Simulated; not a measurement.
Reactions of `S=C[NH][InH2]`.

Isolated molecules relaxed with PBE0-D4/def2-TZVP; ΔE leaves out vibrations. CCSD(T)/CBS is the MP2 limit (def2-TZVPP, def2-QZVPP) plus CCSD(T) − MP2 in def2-TZVPP, frozen cores. This one scheme is used for every species, atoms too. DFT in def2-TZVPP. Open shells (•) are unrestricted, without spin–orbit coupling. Spin–orbit coupling would lower the free atoms: a little for C, S; strongly for In. Elements past krypton have def2 core potentials. Bonds to Ge, In, Se are less sure, by a few kJ/mol each and by 10 to 20 or more in all where they break to atoms, as the def2 sets lack core-valence functions. Scalar relativity is left out up to krypton. One conformer a species, not always the lowest.

```json
{"reaction": "`S=C[NH][InH2]` → C• + 4 H• + In• + N• + S•", "CCSD(T)/CBS(def2) (kcal/mol)": "587.6"}
{"reaction": "`S=C[NH][InH2]` + `C[SiH](O)Cl` → `C[SiH](Cl)OC=S` + `[NH2][InH2]`", "CCSD(T)/CBS(def2) (kcal/mol)": "?"}
{"reaction": "`S=C[NH][InH2]` + `C[Se]C` → `C[Se]CC=S` + `[NH2][InH2]`", "CCSD(T)/CBS(def2) (kcal/mol)": "10.6"}
{"reaction": "`S=C[NH][InH2]` + `C[SiH2][GeH2][F]` → `[F][GeH2][InH2]` + `C[SiH2]NC=S`", "CCSD(T)/CBS(def2) (kcal/mol)": "-11.2"}
```

Fill in the missing values. (Estimate.)

The calculation gave: `S=C[NH][InH2]` + `C[SiH](O)Cl` → `C[SiH](Cl)OC=S` + `[NH2][InH2]`: +17.9 kcal/mol.

Largest T1 diagnostic: 0.018, for `S=C[NH][InH2]`.

Wall-clock times of runs on species here (6 to 12 atoms): PBE0-D4/def2-TZVPP single point (9 runs), 1.2 to 6 s each; MP2/def2-QZVPP single point (9 runs), 8 to 45 s each; PBE0-D4/def2-TZVP vibrational analysis (6 runs), 35 s to 2.5 min each; CCSD(T)/def2-TZVPP single point (9 runs), 10 s to 5.9 min each. They ran on 2 to 4 threads of various Arm Neoverse and Intel Xeon processors (where recorded). Some hosts were shared with other jobs. The program was a development build.
